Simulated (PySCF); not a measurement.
An unknown is described by computed data only.

Formula: C3H7FOSi.

* 13C NMR: chemical shifts (computed TMS as zero) by class: 246.5 (1 C), 84.5 (1 C), 58.0 (1 C) ppm [GIAO PBE0/pcSseg-1]
* Rotational structure: rotational constants A, B, C: 3.526, 2.342, 1.538 GHz [GFN2-xTB]
* UV, first state: lowest singlet excitation: 3.40 eV (365 nm, f = 0.001) [TDDFT PBE0/def2-SVPD]
* Triplet: lowest triplet excitation (Tamm–Dancoff): 2.71 eV [TDA PBE0/def2-SVPD]
* Polarisability: 67.8 au [PBE0/def2-SVPD]
* 1H NMR: chemical shifts (computed TMS as zero) by class: 5.02 (2 H), 4.00 (3 H), 2.77 (2 H) ppm [GIAO PBE0/pcSseg-1]

Gas-phase values; electronic properties from PySCF, density fitting. Levels stand in brackets. One conformer (not necessarily the lowest) at the GFN2-xTB geometry, without solvent, vibrations or thermal averaging. Each NMR value is the plain mean over a class of atoms that symmetry, rotation or inversion makes alike.

Q: What is the compound? Reason from the data.

A: Numbering: `[O:1]=[C:2]([SiH3:3])[CH2:4][CH2:5][F:6]`. Its formula, C3H7FOSi, gives 1 degree of unsaturation: 0 rings and 1 π bond in the structure found. 3 carbons fall into 3 classes; from least to most shielded: carbonyl carbon [C2] (246.5 ppm), sp3 C–F carbon [C5] (84.5 ppm), sp3 carbon next to a carbonyl [C4] (58.0 ppm). Hydrogen classes from least to most shielded: 2 H on an sp3 C–F carbon, C5 (5.02 ppm), 3 H on an SiH3 silicon, Si3 (4.00 ppm, a mean of values up to 0.6 ppm apart in this geometry), 2 H on an sp3 carbon next to a carbonyl, C4 (2.77 ppm, a mean of values up to 1.2 ppm apart in this geometry). S1 is mainly HOMO→LUMO (weight 0.98); the largest Löwdin shares of the orbital it empties are 0.51 on the carbonyl oxygen, 0.17 on the carbonyl carbon, 0.12 on the SiH3 silicon and 0.11 on the sp3 carbon next to a carbonyl, of the orbital it fills 0.37 on the carbonyl carbon, 0.32 on the carbonyl oxygen, 0.10 on the SiH3 silicon and 0.06 on the sp3 carbon next to a carbonyl. The optimised geometry has point group C1 and is an asymmetric top. Structure: `O=C([SiH3])CCF`. Computed isomers that give other values at the same levels: `O[SiH2]/C=C/CF` (13C chemical shifts (computed TMS as zero) by class: 150.9 (1 C), 131.2 (1 C), 88.2 (1 C) ppm); `O[SiH2]/C=C\CF` (13C chemical shifts (computed TMS as zero) by class: 149.7 (1 C), 133.4 (1 C), 90.0 (1 C) ppm); `O[SiH2]C/C=C/F` (13C chemical shifts (computed TMS as zero) by class: 157.6 (1 C), 113.6 (1 C), 17.5 (1 C) ppm). The assignments are read from this structure; whether some other isomer fits the data as well wasn't checked.

The values belong to the conformer `[O:1]=[C:2]([SiH3:3])[CH2:4][CH2:5][F:6]`: O1–C2–C4–C5 117°, C2–C4–C5–F6 66°.

Wall-clock times with 13 atoms in the input: PBE0/pcSseg-1 NMR shielding (4 runs), 33 to 42 s each; TDDFT PBE0/def2-SVPD, 69 s. They ran on one thread of Arm Neoverse N1 or Intel Xeon at 2.5 GHz. Each time covers all that its run computed. The hosts were shared, so the times are rough.
